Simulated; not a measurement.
All-electron atom: At in [Hg] 6p4 7p1 (not the ground configuration). All-electron calculation, Dirac Kohn-Sham, PBEsol, spin-unpolarised, spherical densities, point nucleus; open shells fill j = l - 1/2 first. Program: a radial shooting solver on a logarithmic mesh with Libxc functionals.

Normalised radial functions P(r) = r R(r) (large component), r in bohr:

```
   r/bohr * 5p3/2, o 6p1/2, + 6p3/2 (the largest magnitude, 1.02, reaches the edge; | marks zero, & curves that meet)
 0.002325                             &
 0.003879                             +&
 0.006472                             +&
   0.0108                             |+o*
  0.01802                             | +o  *
  0.03007                             |  &     *
  0.05018                             |o+    *
  0.08372                        * o+ |
   0.1397                 *       +o  |
   0.2331                             |  + o   *
    0.389                             | o +        *
   0.6491    *              o +       |
    1.083  *                         +|   o
    1.807                       *     |                +  o
    3.016                             *            o +
    5.072                             *  o+
    8.464                             &
    14.12                             &
    23.57                             &
```

5p3/2: eigenvalue -113.33 eV, 3 radial nodes at r = 0.0688, 0.196, 0.471 bohr, <r> = 0.921 bohr, 90 % of the charge inside 1.32 bohr. 6p1/2: eigenvalue -12.954 eV, 4 radial nodes at r = 0.0596, 0.176, 0.416, 0.996 bohr, <r> = 2.28 bohr, 90 % of the charge inside 3.36 bohr. 6p3/2: eigenvalue -9.639 eV, 4 radial nodes at r = 0.0687, 0.194, 0.457, 1.10 bohr, <r> = 2.59 bohr, 90 % of the charge inside 3.82 bohr.

Cost: the run behind this needed 0.29 s (wall time) on one thread (processor not recorded).
